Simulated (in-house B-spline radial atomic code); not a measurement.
RPA and G0W0 for the lawrencium ion Lr³⁺, [Rn] 5f14, as one setting changes: the radius of a hard wall (bohr). Start: PBE0. A dash marks a level of low quasi-particle weight. Computed with an all-electron radial atomic-structure program (B-spline basis): all electrons, scalar-relativistic (spin-free one-electron X2C), finite nucleus, each spin shell either full or empty, empty states to l = 9 with an (l + 1/2)⁻⁴ tail; G0W0 by contour deformation at full frequency.

Without the two-electron picture change, the correlation of inner shells comes somewhat too large for so heavy an element.

```
radius of a hard wall (bohr)  mean-field level (eV)  G0W0 level (eV)  RPA correlation (Eh)
                           2                 -6.750       5f -15.518               -9.7046
                         2.5                      ?                ?                     ?
                           3                 -36.06        5f -42.80               -9.7067
                         3.5                 -38.66        5f -44.95               -9.7041
                           4                 -39.52        5f -45.57               -9.7021
                           5                 -39.85        5f -45.75                -9.699
                           6                 -39.87        5f -45.75               -9.6968
                           8                      ?                ?                     ?
                          12                 -39.87        5f -45.74               -9.6913
```

Task: What belongs in the row for 2.5?

Result: mean-field level (eV): -28.503; G0W0 level (eV): 5f -36.02; RPA correlation (Eh): -9.7081.

Task: What belongs in the row for 8?

Result: mean-field level (eV): -39.87; G0W0 level (eV): 5f -45.75; RPA correlation (Eh): -9.6939.

Timing: 9 timed runs behind this needed 3.2 to 4.3 s of wall time each (median 3.5 s), on one thread (processor not recorded).
